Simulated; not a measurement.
Reactions of H7NSiSn (`N[SiH2][SnH3]`).

Isolated molecules relaxed with PBE0-D4/def2-TZVP; ΔE leaves out vibrations. CBS: MP2 limit from def2 TZ/QZ plus the TZ coupled-cluster correction, frozen cores. This one scheme is used for every species, atoms too. No spin–orbit coupling; open shells (•) take unrestricted orbitals. Spin–orbit coupling would lower the free atoms: a little for Si; strongly for Sn. def2 core potentials past Kr. For I, In, Sn outer-core shells are correlated without core-valence functions, so the limit isn't a true one: a few kJ/mol of doubt a bond, and 10 to 20 or more in all where bonds break to atoms. One conformer a species, not always the lowest. Close contacts that the SMILES don't draw, and that count in the energies: In···N 2.39 Å in `N[SiH2][NH][InH2]`.

```json
{"reaction": "`N[SiH2][SnH3]` → `[SiH3][NH][SnH3]`", "CCSD(T)/CBS(def2) (eV)": "?"}
{"reaction": "`N[SiH2][SnH3]` + `N=C(F)S` → `N=C(F)S[SiH2]N` + `[SnH4]`", "CCSD(T)/CBS(def2) (eV)": "-0.47"}
{"reaction": "`N[SiH2][SnH3]` + `N[SiH](O)F` → `N[SiH](F)[O][SnH3]` + `N[SiH3]`", "CCSD(T)/CBS(def2) (eV)": "-0.19"}
{"reaction": "`N[SiH2][SnH3]` → 7 H• + N• + Si• + Sn•", "CCSD(T)/CBS(def2) (eV)": "29.27"}
{"reaction": "`N[SiH2][SnH3]` + `[CH3][AlH2]` → `[CH3][AlH][SnH3]` + `N[SiH3]`", "CCSD(T)/CBS(def2) (eV)": "-0.27"}
{"reaction": "`N[SiH2][SnH3]` + `N[SiH](O)O` → `N[SiH2]O[SiH](N)O` + `[SnH4]`", "CCSD(T)/CBS(def2) (eV)": "?"}
{"reaction": "`N[SiH2][SnH3]` + `[NH2][InH2]` → `N[SiH2][NH][InH2]` + `[SnH4]`", "CCSD(T)/CBS(def2) (eV)": "-0.82"}
{"reaction": "`N[SiH2][SnH3]` + H₂S → `S[SiH2][SnH3]` + NH₃", "CCSD(T)/CBS(def2) (eV)": "-0.20"}
{"reaction": "`N[SiH2][SnH3]` + HI → `[SnH3][I]` + `N[SiH3]`", "CCSD(T)/CBS(def2) (eV)": "?"}
{"reaction": "`N[SiH2][SnH3]` → `N[SiH]` + `[SnH4]`", "CCSD(T)/CBS(def2) (eV)": "1.85"}
```

Question: Fill in the missing values. (Best estimate.)

Answer: Computed: `N[SiH2][SnH3]` → `[SiH3][NH][SnH3]`: +0.16 eV; `N[SiH2][SnH3]` + `N[SiH](O)O` → `N[SiH2]O[SiH](N)O` + `[SnH4]`: -1.11 eV; `N[SiH2][SnH3]` + HI → `[SnH3][I]` + `N[SiH3]`: -0.97 eV.

Largest T1 diagnostic: 0.016, for `[NH2][InH2]`.

Wall-clock times of runs on species here (2 to 14 atoms): PBE0-D4/def2-TZVP relaxation (20 runs), 0.6 s to 1.9 min each on 2 to 4 threads, plus one NVIDIA H100 GPU for 2 of the runs; PBE0-D4/def2-TZVP vibrational analysis (18 runs), 2.9 s to 6.3 min each on 2 to 4 threads. They ran on various AMD EPYC and Arm Neoverse processors (where recorded). Some hosts and some GPUs were shared, and the program was a development build.
